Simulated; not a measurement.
Two members of one family (Series ZnX2), computed with an electronic-structure code in the gas phase. The two geometries come from different levels. Binding counts from free atoms in the multiplicity of their measured ground term, without zero-point energy. A dash marks a value that wasn't run or was left out as unsound. The structures are stationary points that may keep the symmetry of their start. Remarks come from the PBE and PBE0 runs and from stability tests at other levels; not every state was tested. HOMO above LUMO (over both spins in singlets and doublets, within one spin in higher multiplets; at PBE or PBE0), or a gap under 0.15 eV within one spin, warns that the state may not be the lowest or that an electron is smeared out.

First: Zn(CN)2 (singlet, charge 0, PBE0-D4/def2-SVP geometry).

| atom | x (Å) | y (Å) | z (Å) |
| --- | --- | --- | --- |
| Zn1 | 0.001 | 0.001 | 0.004 |
| C2 | -1.780 | 0.620 | 0.140 |
| N3 | -2.873 | 1.003 | 0.219 |
| C4 | 1.780 | -0.620 | -0.136 |
| N5 | 2.872 | -1.003 | -0.226 |

```json
{"level": "PBE-D4/def2-TZVP", "HOMO (eV)": "-8.71", "LUMO (eV)": "-3.23", "gap (eV)": "5.48", "vertical IE (eV)": "11.75", "vertical triplet (eV)": "5.49", "binding per atom (eV)": "4.87"}
{"level": "r2SCAN-D4/def2-TZVP", "HOMO (eV)": "-9.13", "LUMO (eV)": "-3.03", "gap (eV)": "6.11", "vertical IE (eV)": "11.96", "vertical triplet (eV)": "5.46", "binding per atom (eV)": "4.58"}
{"level": "PBE0-D4/def2-SVP", "HOMO (eV)": "-10.06", "LUMO (eV)": "-1.79", "gap (eV)": "8.27", "vertical IE (eV)": "–", "vertical triplet (eV)": "–", "binding per atom (eV)": "4.69"}
{"level": "PBE0-D4/def2-TZVP", "HOMO (eV)": "-10.19", "LUMO (eV)": "-2.39", "gap (eV)": "7.80", "vertical IE (eV)": "12.28", "vertical triplet (eV)": "5.60", "binding per atom (eV)": "4.62"}
{"level": "r2SCAN0-D4/def2-TZVP", "HOMO (eV)": "-10.38", "LUMO (eV)": "-2.27", "gap (eV)": "8.11", "vertical IE (eV)": "–", "vertical triplet (eV)": "–", "binding per atom (eV)": "4.37"}
```

Metal–donor distances: 2 × C 1.89 Å.

Second: Zn(OH)2 (singlet, charge 0, r2SCAN-D4/def2-TZVP geometry).

```csv
atom,x (Å),y (Å),z (Å)
Zn1,-0.167,0.009,-0.037
O2,-0.271,1.708,0.419
H3,0.469,2.242,0.112
O4,-0.254,-1.677,-0.536
H5,0.223,-2.282,0.042
```

Question: Estimate the same table for the second.

Answer: 
```json
{"level": "PBE-D4/def2-TZVP", "HOMO (eV)": "-6.76", "LUMO (eV)": "-1.94", "gap (eV)": "4.82", "vertical IE (eV)": "–", "vertical triplet (eV)": "–", "binding per atom (eV)": "3.15"}
{"level": "r2SCAN-D4/def2-TZVP", "HOMO (eV)": "-7.08", "LUMO (eV)": "-1.60", "gap (eV)": "5.49", "vertical IE (eV)": "10.50", "vertical triplet (eV)": "5.04", "binding per atom (eV)": "3.11"}
{"level": "PBE0-D4/def2-SVP", "HOMO (eV)": "-7.77", "LUMO (eV)": "-0.67", "gap (eV)": "7.09", "vertical IE (eV)": "–", "vertical triplet (eV)": "–", "binding per atom (eV)": "2.99"}
{"level": "PBE0-D4/def2-TZVP", "HOMO (eV)": "-8.41", "LUMO (eV)": "-1.05", "gap (eV)": "7.36", "vertical IE (eV)": "10.79", "vertical triplet (eV)": "5.39", "binding per atom (eV)": "3.02"}
{"level": "r2SCAN0-D4/def2-TZVP", "HOMO (eV)": "-8.66", "LUMO (eV)": "-0.84", "gap (eV)": "7.82", "vertical IE (eV)": "–", "vertical triplet (eV)": "–", "binding per atom (eV)": "2.98"}
```

Metal–donor distances: 2 × O 1.76 Å. Remarks: gap within one spin near zero at PBE or PBE0 (+1 doublet), HOMO above LUMO (+1 doublet), gap within one spin near zero at PBE or PBE0 (triplet), HOMO above LUMO (triplet).

Wall-clock times with 5 atoms in the input: PBE0-D4/def2-SVP single point (2 runs), 0.85 to 2.5 s each; r2SCAN0-D4/def2-TZVP single point (2 runs), 3.2 to 3.6 s each; PBE-D4/def2-TZVP single point (4 runs), 1.1 to 23 s each; PBE0-D4/def2-SVP relaxation, 5.5 s; r2SCAN-D4/def2-TZVP single point (6 runs), 2.9 to 46 s each; PBE0-D4/def2-TZVP single point (6 runs), 1.6 to 38 s each; r2SCAN-D4/def2-TZVP relaxation, 33 s. They ran on 4 threads of Arm Neoverse V1 or Intel Xeon at 2.5 GHz. Launch command: `dft run in.yaml --threads 4 --pin off --events-out ev --progress --plain --max-ram 3916MiB`. This isn't a like-for-like benchmark. The hosts were shared with other jobs. The program was a development build.
